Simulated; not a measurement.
Valence configurations of Sg+ (all share [Rn]). All-electron calculation, scalar-relativistic Kohn-Sham, PBE, spin-unpolarised, spherical densities, finite nucleus; Fermi nuclear charge, rms radius 5.97 fm (estimated from 0.836 A^(1/3) + 0.57 fm). Program: a radial shooting solver on a logarithmic mesh with Libxc functionals. Energies are relative to 5f14 6d3 7s2; eigenvalues in eV.

[
 {"valence": "5f14 6d3 7s2", "E (eV)": "0.000", "e(5f)": "-38.953", "e(6d)": "-11.842", "e(7p)": "-", "e(7s)": "-14.189"},
 {"valence": "5f12 6d5 7s2", "E (eV)": "63.455", "e(5f)": "-50.485", "e(6d)": "-14.255", "e(7p)": "-", "e(7s)": "-15.164"},
 {"valence": "5f12 6d4 7s2 7p1", "E (eV)": "71.361", "e(5f)": "-54.424", "e(6d)": "-17.088", "e(7p)": "-8.380", "e(7s)": "-17.143"},
 {"valence": "5f13 6d3 7s2 7p1", "E (eV)": "36.242", "e(5f)": "-48.536", "e(6d)": "-15.781", "e(7p)": "-8.233", "e(7s)": "-16.636"},
 {"valence": "5f13 6d4 7s2", "E (eV)": "29.446", "e(5f)": "-44.708", "e(6d)": "-13.069", "e(7p)": "-", "e(7s)": "-14.712"},
 {"valence": "5f14 6d3 7s1 7p1", "E (eV)": "7.489", "e(5f)": "-40.891", "e(6d)": "-13.386", "e(7p)": "-7.740", "e(7s)": "-15.395"},
 {"valence": "5f12.5 6d4.5 7s2", "E (eV)": "45.876", "e(5f)": "-47.593", "e(6d)": "-13.667", "e(7p)": "-", "e(7s)": "-14.945"},
 {"valence": "5f11 6d3 7s2 7p3", "E (eV)": "134.21", "e(5f)": "-68.427", "e(6d)": "-24.001", "e(7p)": "-10.741", "e(7s)": "-21.300"},
 {"valence": "5f12 6d4.5 7s2 7p0.5", "E (eV)": "67.208", "e(5f)": "-52.451", "e(6d)": "-15.680", "e(7p)": "-7.779", "e(7s)": "-16.169"},
 {"valence": "5f13.5 6d3 7s2 7p0.5", "E (eV)": "17.094", "e(5f)": "-43.706", "e(6d)": "-13.791", "e(7p)": "-7.561", "e(7s)": "-15.421"}
]

NIST lists [Rn] 5f14 6d3 7s2 as the ground configuration; this level of theory agrees among the configurations tried. The energies are those of spherical spin-averaged densities, not of single terms.

Timing: 10 timed runs behind this needed 0.15 to 0.16 s of wall time each (median 0.16 s), on one thread (processor not recorded).
